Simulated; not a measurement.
Molecule: C$_{2}$H$_{2}$Cl$_{3}$, charge -1, multiplicity 1. It need not be the lowest isomer of its formula. Whether it binds its extra electron was not tested at this geometry. 
Geometry from a B3LYP-D3(BJ)/def2-TZVP optimisation:
```
C
H 1 1.0865
H 1 1.0931 2 110.51
C 1 1.5110 2 108.98 3 -130.47
Cl 1 1.8507 2 104.61 3 111.21
Cl 4 1.8927 1 104.45 2 165.48
Cl 4 1.9261 1 98.70 2 58.45
```
Charge -1, spin multiplicity 1.

Total electronic energies in hartree. Cores are frozen in the correlated levels unless marked. Spin-orbit coupling is left out. Non-relativistic. CBS(X,Y): correlation extrapolated as X^-3; Hartree-Fock from the larger set. [CCSD(T)-MP2]/basis is that difference in the basis named.

```
level                                                                             program  energy (Eh)
-------------------------------------------------------------------------  --------------  -----------
HF/6-31G                                                                          unnamed  -1455.22105
HF/cc-pVTZ                                                                        unnamed  -1455.44999
RI-HF/cc-pV(T+d)Z                                                                 unnamed  -1455.45178
RI-HF/aug-cc-pV(Q+d)Z                                                             unnamed  -1455.47132
BLYP-D3(BJ)/def2-TZVPD                                                    unnamed + dftd3  -1458.06792
BHLYP/def2-TZVPD                                                                  unnamed          [?]
RPA@PBE/cc-pV(T+d)Z                                                               unnamed  -1456.88732
RPA@PBE/cc-pV(Q+d)Z                                                               unnamed          [?]
MP2/6-31G*                                                                        unnamed  -1455.95402
SCS-MP2/cc-pV(D+d)Z                                                               unnamed  -1456.05526
SCS-MP2/cc-pwCVTZ                                                                 unnamed  -1456.36592
SCS-MP2/cc-pV(Q+d)Z                                                               unnamed  -1456.45713
CCSD(T)/6-31G                                                                     unnamed  -1455.56808
CCSD(T)/cc-pV(Q+d)Z                                                               unnamed  -1456.56740
RI-MP2/CBS(aug-cc-pV(T+d)Z,aug-cc-pV(Q+d)Z)+[CCSD(T)-MP2]/aug-cc-pV(T+d)Z         unnamed   -1456.6345
```

Q: Fill in the missing entries.

A: 
- BHLYP/def2-TZVPD, energy (Eh): -1458.02991
- RPA@PBE/cc-pV(Q+d)Z, energy (Eh): -1457.05829
